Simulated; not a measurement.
Reactions of `F[B](F)[AlH2]`.

Calculated with an electronic-structure code (gas phase, PBE0-D4/def2-TZVP geometries, no zero-point term in ΔE). CCSD(T)/CBS is the MP2 limit (def2-TZVPP, def2-QZVPP) plus CCSD(T) − MP2 in def2-TZVPP, frozen cores. This one scheme is used for every species. Double bonds are as drawn, so ΔE can hold a change between cis and trans. Functionals use def2-TZVPP. For Se outer-core shells are correlated without core-valence functions, which leaves a few kJ/mol of doubt a bond. Scalar relativity is left out up to krypton. Each species was taken in one conformer, which may not be the lowest.

```tsv
reaction	ωB97X-V (kcal/mol)	CCSD/CBS(def2) (kcal/mol)	PBE0-D4 (kcal/mol)	MP2/CBS(def2) (kcal/mol)	CCSD(T)/CBS(def2) (kcal/mol)
`F[B](F)[AlH2]` + H₂ → `F[BH][AlH2]` + H–F	37.5	35.5	36.5	36.9	36.2
`F[B](F)[AlH2]` + H₂O → `OB(F)F` + `[AlH3]`	-37.2	-37.1	-36.3	-37.6	-36.5
`F[B](F)[AlH2]` + `O[SiH3]` → `FB(F)O[SiH3]` + `[AlH3]`	-37.5	-38.4	-36.4	-38.7	-37.7
`F[B](F)[AlH2]` + `C[SeH]` → `C[Se][AlH2]` + `FBF`	-35.8	-37.9	-36.8	-41.0	-38.2
`F[B](F)[AlH2]` + `C=N` → `C=NB(F)F` + `[AlH3]`	-21.5	-21.4	-21.7	-22.7	-21.0
`F[B](F)[AlH2]` + `C/N=C/[SeH]` → `C/N=C\[Se][AlH2]` + `FBF`	-34.8	-37.3	-36.3	-41.1	-38.1
`F[B](F)[AlH2]` + `NCS` → `NC[S][AlH2]` + `FBF`	-34.5	-35.8	-35.2	-39.1	-36.3
`F[B](F)[AlH2]` + `CC1C=C1` → `C[C]1([AlH2])C=C1` + `FBF`	-2.5	-3.7	-2.4	-7.1	-4.4
`F[B](F)[AlH2]` + `[CH2]1[NH][AlH]1` → `[AlH2][N]1[CH2][AlH]1` + `FBF`	-32.4	-33.9	-31.4	-37.1	-34.1
`F[B](F)[AlH2]` + `[OH][AlH2]` → `F[B]([AlH2])[O][AlH2]` + H–F	2.7	1.3	1.5	0.7	1.1
```

Largest T1 diagnostic: 0.015, for `[CH2]1[NH][AlH]1`.

Wall times of runs on species here (2 to 12 atoms): PBE0-D4/def2-TZVPP single point (24 runs), 0.05 to 4.7 s each; PBE0-D4/def2-TZVP vibrational analysis (21 runs), 0.15 s to 3.1 min each. They ran on 2 to 4 threads of various Arm Neoverse and Intel Xeon processors (where recorded). Some hosts were shared, so the times are rough. The program was a development build.
